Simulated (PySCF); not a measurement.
Job file and geometry (Å, from GFN2-xTB) of an NMR shielding run on `[SiH2](C#CCCC=C)[SiH2]C#N`, C7H11NSi2, GIAO PBE0/pcSseg-1 NMR shielding, non-relativistic, gas phase in PySCF; density fitting, a coarse starting grid and PySCF grid level 2 are the driver's defaults:

```
$ OMP_NUM_THREADS=1 python probes_run.py task.json out

{"job": {"kind": "nmr", "xc": "PBE0", "basis": "pcSseg-1"}, "charge": 0, "multiplicity": 1}
C     -1.054182    -0.345814    -1.826627
C     -1.533189    -1.301727    -1.053840
C     -0.699426    -2.374156    -0.427372
C     -0.670717    -2.219505     1.104886
C     -0.082213    -0.946711     1.461502
C      0.412642     0.125653     1.705382
Si     1.136569     1.802798     1.930486
Si     0.952353     2.898905    -0.103305
C      1.869030     1.910745    -1.394279
N      2.437227     1.273173    -2.159383
H     -0.007168    -0.285693    -2.074396
H     -1.687502     0.414808    -2.251125
H     -2.589146    -1.335140    -0.813711
H      0.319746    -2.322478    -0.814277
H     -1.117422    -3.355060    -0.670406
H     -0.086033    -3.029782     1.550171
H     -1.688369    -2.269467     1.504390
H      2.525010     1.654486     2.389102
H      0.375434     2.495067     2.982184
H      1.579740     4.225245    -0.183291
H     -0.401305     3.001594    -0.659632
```

**Question.** What does the program print?

**Answer.** 
```
coarse grid: 18736 points
cycle   1  E = -906.1632860447  dE =  1.006e+00  |g| = 5.587e-01  |ddm| = 4.392e+00
cycle   2  E = -906.0560284394  dE =  1.073e-01  |g| = 8.775e-01  |ddm| = 1.412e+00
cycle   3  E = -906.2349303734  dE = -1.789e-01  |g| = 2.518e-01  |ddm| = 7.877e-01
cycle   4  E = -906.2484981239  dE = -1.357e-02  |g| = 4.542e-02  |ddm| = 1.878e-01
cycle   5  E = -906.2488532417  dE = -3.551e-04  |g| = 2.359e-02  |ddm| = 5.960e-02
cycle   6  E = -906.2489818363  dE = -1.286e-04  |g| = 8.401e-03  |ddm| = 2.293e-02
cycle   7  E = -906.2489991540  dE = -1.732e-05  |g| = 1.482e-03  |ddm| = 8.402e-03
cycle   8  E = -906.2489996851  dE = -5.311e-07  |g| = 3.625e-04  |ddm| = 1.715e-03
final grid: 172392 points
cycle   9  E = -906.3088281933  dE = -3.761e-05  |g| = 7.648e-03  |ddm| = 4.507e-02
cycle  10  E = -906.3088228023  dE =  5.391e-06  |g| = 8.901e-03  |ddm| = 1.674e-02
cycle  11  E = -906.3088422913  dE = -1.949e-05  |g| = 2.583e-03  |ddm| = 9.426e-03
cycle  12  E = -906.3088438797  dE = -1.588e-06  |g| = 3.751e-04  |ddm| = 1.882e-03
cycle  13  E = -906.3088439044  dE = -2.471e-08  |g| = 1.706e-04  |ddm| = 3.754e-04
cycle  14  E = -906.3088439109  dE = -6.501e-09  |g| = 4.920e-05  |ddm| = 1.441e-04
cycle  15  E = -906.3088439114  dE = -4.502e-10  |g| = 2.442e-05  |ddm| = 5.127e-05
converged SCF energy = -906.3088439114

GIAO shielding tensors (ppm)
atom      isotropic    diamagn.    paramagn.     s11        s22        s33       span
  0 C       58.743     259.793    -201.050    -56.092     73.557    158.766    214.858
  1 C       42.988     260.912    -217.924    -76.693     49.775    155.882    232.576
  2 C      148.651     252.092    -103.441    137.813    149.368    158.773     20.960
  3 C      163.798     255.122     -91.324    150.738    168.325    172.330     21.592
  4 C       62.374     274.154    -211.780    -41.313    -32.010    260.446    301.760
  5 C      109.483     265.486    -156.003     32.301     34.619    261.530    229.229
  6 Si     449.840     883.260    -433.420    438.506    444.142    466.872     28.366
  7 Si     451.213     880.808    -429.595    435.960    449.661    468.018     32.058
  8 C       62.820     266.176    -203.356    -51.002    -47.432    286.895    337.897
  9 N     -100.904     338.960    -439.864   -301.578   -298.140    297.007    598.585
 10 H       25.554      37.407     -11.853     20.739     26.572     29.350      8.611
 11 H       26.067      33.363      -7.296     22.577     26.656     28.968      6.391
 12 H       25.793      34.027      -8.233     23.149     26.547     27.683      4.533
 13 H       29.473      34.517      -5.045     27.082     27.974     33.362      6.280
 14 H       29.247      30.686      -1.439     25.048     27.163     35.528     10.480
 15 H       29.091      29.735      -0.644     23.895     27.541     35.836     11.942
 16 H       29.393      31.279      -1.886     24.801     27.786     35.591     10.791
 17 H       27.143      28.884      -1.741     23.628     25.075     32.727      9.099
 18 H       27.319      28.831      -1.512     23.499     25.389     33.067      9.568
 19 H       27.538      26.625       0.913     23.736     25.431     33.446      9.710
 20 H       27.443      30.896      -3.454     24.501     26.031     31.795      7.294
```

**Question.** Turn these shieldings into chemical shifts. References, each an isolated molecule treated in the same way: TMS for ¹³C (σ = 186.93 ppm) and ²⁹Si (σ = 349.16 ppm) and ¹H (σ = 31.72 ppm); NH3 for ¹⁵N (σ = 267.73 ppm).

**Answer.** Averaging equivalent atoms: C 1: 143.9; C 0: 128.2; C 4: 124.6; C 8: 124.1; C 5: 77.4; C 2: 38.3; C 3: 23.1; Si 6: -100.7; Si 7: -102.1; N 9: 368.6; H 10: 6.16; H 12: 5.92; H 11: 5.65; H 17/18: 4.49; H 19/20: 4.23; H 15/16: 2.48; H 13/14: 2.36 ppm. Experimental scales use liquid or dissolved standards, which lie at an offset from isolated NH3 (liquid NH3: subtract about 20 ppm). Unscaled 15N shifts of sp2 nitrogen come out 20 to 40 ppm too high even then.

Size and cost of the density-fitted run: 239 basis functions, 64 s wall time on 1 thread of an Arm Neoverse V1, shared host; peak memory 1.1 GiB.
